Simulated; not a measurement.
```yaml
crystal:
  periodic: [false, false, false]
  atoms:
    - {symbol: Al, position_ang: [0.255275, -1.228605, -0.420575]}
    - {symbol: C, position_ang: [1.829520, -1.155733, 0.760400]}
    - {symbol: Ga, position_ang: [0.748175, 0.036032, 1.883679]}
    - {symbol: C, position_ang: [-0.272548, 0.785148, 0.294370]}
    - {symbol: Al, position_ang: [-0.884466, 0.736038, -1.716373]}
    - {symbol: S, position_ang: [-1.770326, 1.815427, 0.482431]}
    - {symbol: H, position_ang: [-0.929456, -2.253373, -0.167137]}
    - {symbol: H, position_ang: [0.307246, -0.704883, -2.014267]}
    - {symbol: H, position_ang: [2.277981, -2.043497, 1.201388]}
    - {symbol: H, position_ang: [0.397685, 0.405101, 3.667190]}
    - {symbol: H, position_ang: [0.397685, 0.355101, 3.367190]}
    - {symbol: H, position_ang: [0.501033, 1.513010, -0.016031]}
    - {symbol: H, position_ang: [-0.198373, 1.919809, -2.507093]}
    - {symbol: H, position_ang: [-2.223961, -0.039652, -2.043445]}
    - {symbol: H, position_ang: [-2.654047, 0.810515, 0.596247]}
basis:
  gaussian: {orbitals: aug-cc-pVDZ}
hamiltonian: {xc: {name: HF}}
correlation: {method: ccsd}
scf: {lower_state_search: full}
```

```sh
$ dft run in.yaml --threads 2 --pin off --events-out ev --progress --plain --max-ram 32768MiB --backend cuda --devices 0, --max-vram 18GiB
```

Output, abridged:

```
Functional definition: HF
2460 factors; integrals over basis functions are off by at most 9.6e-4 eV
mean field evaluation 1: about -78491.4243 eV, gradient 5.1e1 eV
mean field evaluation 2: about -78491.4282 eV, gradient 5.1e1 eV
mean field evaluation 4: about -78499.9642 eV, gradient 8.1e0 eV
mean field evaluation 8: about -78500.2630 eV, gradient 2.4e-1 eV
mean field evaluation 16: about -78500.2139 eV, gradient 3.5e0 eV
mean field -78500.26379022 eV, -2884.8314849008 hartree, gradient 2.3e-6 eV, S^2 0.000000; 3 other end points of the search recorded, 0 dependent functions left out; unrestricted orbitals would lower it
26 core orbitals not correlated: weight in the atoms' cores, before any rotation towards them, 1.000 or more for the frozen orbitals, at most 0.000 for the correlated occupied ones
reference -78500.26379022 eV, -2884.8314849008 hartree; 21, 21 occupied and 197, 197 virtual orbitals, 2460 factors
second order -20.01278902 eV of doubles, -0.00000000 eV of singles
cycle   1  -20.81257322 eV  change   -8.0e-1 eV  update   1.6e-1
cycle   2  -21.56440516 eV  change   -7.5e-1 eV  update   5.6e-2
cycle   3  -21.81498169 eV  change   -2.5e-1 eV  update   3.8e-2
cycle   4  -21.81657442 eV  change   -1.6e-3 eV  update   1.5e-2
cycle   5  -21.81180644 eV  change    4.8e-3 eV  update   9.6e-3
cycle   6  -21.81393552 eV  change   -2.1e-3 eV  update   4.0e-3
cycle   7  -21.81359147 eV  change    3.4e-4 eV  update   2.1e-3
cycle   8  -21.81431964 eV  change   -7.3e-4 eV  update   1.1e-3
cycle   9  -21.81447869 eV  change   -1.6e-4 eV  update   6.6e-4
cycle  10  -21.81398556 eV  change    4.9e-4 eV  update   3.7e-4
cycle  11  -21.81402853 eV  change   -4.3e-5 eV  update   2.1e-4
cycle  12  -21.81412376 eV  change   -9.5e-5 eV  update   9.8e-5
cycle  13  -21.81424854 eV  change   -1.2e-4 eV  update   4.8e-5
cycle  14  -21.81428544 eV  change   -3.7e-5 eV  update   2.1e-5
Total energy: -78522.07807566 eV, -2885.6331451045 hartree
```

Task: What is wrong with this run?

Result: One atom was put on top of another. The run converged. The result belongs to that input, not to the molecule as meant.
